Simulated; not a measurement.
Reaction (substitution at a C–Si bond): `C/N=C(\C)[SiH3]` + HCl → `C/N=C(/C)Cl` + SiH₄

Program: an electronic-structure code. Geometries: PBE0-D4/def2-TZVP. ΔE: electronic, gas phase. CBS: MP2 limit from def2 TZ/QZ plus the TZ coupled-cluster correction, frozen cores. This one scheme is used for every species. Double bonds are as drawn, so ΔE can hold a change between cis and trans. Functionals use def2-TZVPP.

```
          species  PBE0-D4 energy (Eh)
`C/N=C(\C)[SiH3]`           -463.69170
              HCl           -460.66564
    `C/N=C(/C)Cl`           -632.60178
             SiH₄           -291.75788
```

Q: Work out ΔE.

A: ΔE = (-632.60178) + (-291.75788) − (-463.69170) − (-460.66564) = -0.00232 Eh = -0.06 eV. CCSD(T)/CBS gives +0.03 eV.

Largest T1 diagnostic among the species: 0.012.

The D4 term adds +0.05 eV with B3LYP and +0.03 eV with PBE0; it sums over pairs of atoms, weighted by their polarisabilities, and B3LYP, whose exchange is more repulsive, gets the larger term. From PBE to PBE0 (25 % exact exchange), in def2-TZVPP and without D4, ΔE moves by +0.07 eV.

B3LYP here is the variant with VWN-RPA as its local correlation; programs differ in this.

Wall-clock times of runs on species here (2 to 14 atoms): PBE0-D4/def2-TZVPP single point (4 runs), 0.2 to 3.5 s each; CCSD(T)/def2-TZVPP single point (4 runs), 0.25 s to 4.8 min each. They ran on 2 to 4 threads of Arm Neoverse V1 (where recorded). Some hosts were shared with other jobs. The program was a development build.
